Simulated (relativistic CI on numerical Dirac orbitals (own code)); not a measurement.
Inner-shell lines of At LVI

Computed by Dirac-Coulomb-Breit CI, separate exchange-only KLI orbitals for each configuration, model QED (radiative potential, 1s self-energy scaled to tabulated hydrogen-like ionisation energies), valence Slater integrals scaled by 0.85 (own radial code, finite nucleus).

Configurations in the expansion (outside the closed core [Ne] 3s2 3d10): 3p⁶4s², 3p⁵4s²4d, 3p⁵4s²5s, 3p⁵4s²5d, 3p⁵4s4p5d, 3p⁶4s4p, 3p⁵4s4p5s. Levels of other configurations are missing.

The table holds the strongest lines. The upper levels have an inner-shell vacancy. Auger decay, open to those above the ionisation limit, is not computed, and radiative decays to configurations outside the model are missing too. Absolute energies can be off by a few tenths of a per cent, and at this charge the scaling can make term splittings too narrow, so close lines can change order. LS names give the leading component, which can be well under half, for lower levels too. Brackets number the levels in order of energy.

```csv
E (eV),Upper,Lower,A (s⁻¹),gA (s⁻¹)
3364.9,3p⁵4s²4d ¹P°1 [12],3p⁶4s² ¹S0 [1],2.21e+14,6.63e+14
3937.1,3p⁵4s²4d ³D°1 [15],3p⁶4s² ¹S0 [1],9.76e+13,2.93e+14
4239.6,3p⁵4s4p5s ³D3 [38],3p⁶4s4p ³P°2 [4],1.59e+13,1.11e+14
4239.7,3p⁵4s4p5s ³D2 [44],3p⁶4s4p ¹P°1 [5],1.14e+13,5.72e+13
4510.7,3p⁵4s4p5d ³P0 [69],3p⁶4s4p ³P°1 [3],1.13e+14,1.13e+14
4510.7,3p⁵4s4p5d ³D1 [70],3p⁶4s4p ³P°1 [3],7.86e+13,2.36e+14
4510.9,3p⁵4s4p5d ³P2 [71],3p⁶4s4p ³P°1 [3],4.64e+13,2.32e+14
4511.1,3p⁵4s4p5d ³D1 [66],3p⁶4s4p ³P°0 [2],1.11e+14,3.32e+14
4512.0,3p⁵4s4p5d ³D3 [100],3p⁶4s4p ³P°2 [4],1.08e+13,7.54e+13
4512.3,3p⁵4s4p5d ³P1 [76],3p⁶4s4p ³P°1 [3],3.53e+13,1.06e+14
4512.6,3p⁵4s4p5d ³D2 [77],3p⁶4s4p ³P°1 [3],6.29e+13,3.15e+14
4512.9,3p⁵4s4p5d ³P2 [102],3p⁶4s4p ³P°2 [4],6.15e+13,3.07e+14
4513.1,3p⁵4s²5d ¹P°1 [34],3p⁶4s² ¹S0 [1],1.18e+14,3.53e+14
4514.4,3p⁵4s4p5d ¹D2 [126],3p⁶4s4p ¹P°1 [5],6.09e+13,3.05e+14
4514.4,3p⁵4s4p5d ³P1 [105],3p⁶4s4p ³P°2 [4],1.05e+14,3.14e+14
4514.6,3p⁵4s4p5d ³D3 [106],3p⁶4s4p ³P°2 [4],4.95e+13,3.47e+14
4514.8,3p⁵4s4p5d ¹P1 [128],3p⁶4s4p ¹P°1 [5],1.13e+14,3.40e+14
4515.1,3p⁵4s4p5d ³P2 [107],3p⁶4s4p ³P°2 [4],3.15e+13,1.57e+14
4516.3,3p⁵4s4p5d ¹S0 [129],3p⁶4s4p ¹P°1 [5],1.20e+14,1.20e+14
4518.7,3p⁵4s4p5d ³D3 [114],3p⁶4s4p ³P°2 [4],2.99e+13,2.10e+14
4519.4,3p⁵4s4p5d ³P2 [133],3p⁶4s4p ¹P°1 [5],1.81e+13,9.06e+13
4522.9,3p⁵4s4p5d ³D3 [118],3p⁶4s4p ³P°2 [4],1.04e+13,7.29e+13
4527.6,3p⁵4s4p5d ¹D2 [135],3p⁶4s4p ¹P°1 [5],2.41e+13,1.20e+14
5105.6,3p⁵4s4p5d ³F2 [157],3p⁶4s4p ³P°1 [3],3.18e+13,1.59e+14
5106.3,3p⁵4s4p5d ³D1 [158],3p⁶4s4p ³P°1 [3],4.82e+13,1.45e+14
5106.7,3p⁵4s4p5d ³D1 [155],3p⁶4s4p ³P°0 [2],4.89e+13,1.47e+14
5106.8,3p⁵4s4p5d ⁵F2 [170],3p⁶4s4p ³P°2 [4],1.72e+13,8.62e+13
5108.3,3p⁵4s4p5d ³D1 [179],3p⁶4s4p ¹P°1 [5],3.56e+13,1.07e+14
5108.3,3p⁵4s²5d ³D°1 [143],3p⁶4s² ¹S0 [1],5.78e+13,1.73e+14
5109.6,3p⁵4s4p5d ³D2 [182],3p⁶4s4p ¹P°1 [5],1.53e+13,7.64e+13
5110.2,3p⁵4s4p5d ³D2 [174],3p⁶4s4p ³P°2 [4],3.92e+13,1.96e+14
5110.3,3p⁵4s4p5d ³D3 [175],3p⁶4s4p ³P°2 [4],5.60e+13,3.92e+14
5110.9,3p⁵4s4p5d ³F2 [184],3p⁶4s4p ¹P°1 [5],3.92e+13,1.96e+14
5112.1,3p⁵4s4p5d ³P1 [177],3p⁶4s4p ³P°2 [4],4.75e+13,1.42e+14
5119.2,3p⁵4s4p5d ³D2 [163],3p⁶4s4p ³P°1 [3],2.22e+13,1.11e+14
```

Time and hardware: the calculation behind this needed 0.79 s of wall time on one thread (processor not recorded).
